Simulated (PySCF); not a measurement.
Electron correlation in At (astatine, neutral)

[Xe] 4f14 5d10 6s2 6p4 7s1, high-spin 4P determinant (an excited configuration). Calculation: PySCF 2.14, in aug-cc-pVTZ-PP with one added diffuse shell each of d, f type with ECP60MDF (6s5p5d3f, 67 functions); scalar relativity through the core potential. Frozen: 5s2 5p6 5d10; 7 electrons correlated.

```csv
level,correlation energy (mhartree)
CCSD,-103.89
(T),-3.51
CCSD(T),-107.40
```

Diagnostics: T1 = 0.013, D1 = 0.0409, largest double amplitude 0.036.

Spin-orbit coupling is strong in this species (close to jj coupling), so the high-spin LS determinant is a model state, not a physical level. The outer electron is Rydberg-like, and this basis confines it to a smaller radius and binds it less than a complete one would.

Cost of the coupled-cluster step: about 6 core-seconds, for 7 correlated electrons.

Spin-orbit coupling is strong in this species, so the high-spin LS determinant is a model state.
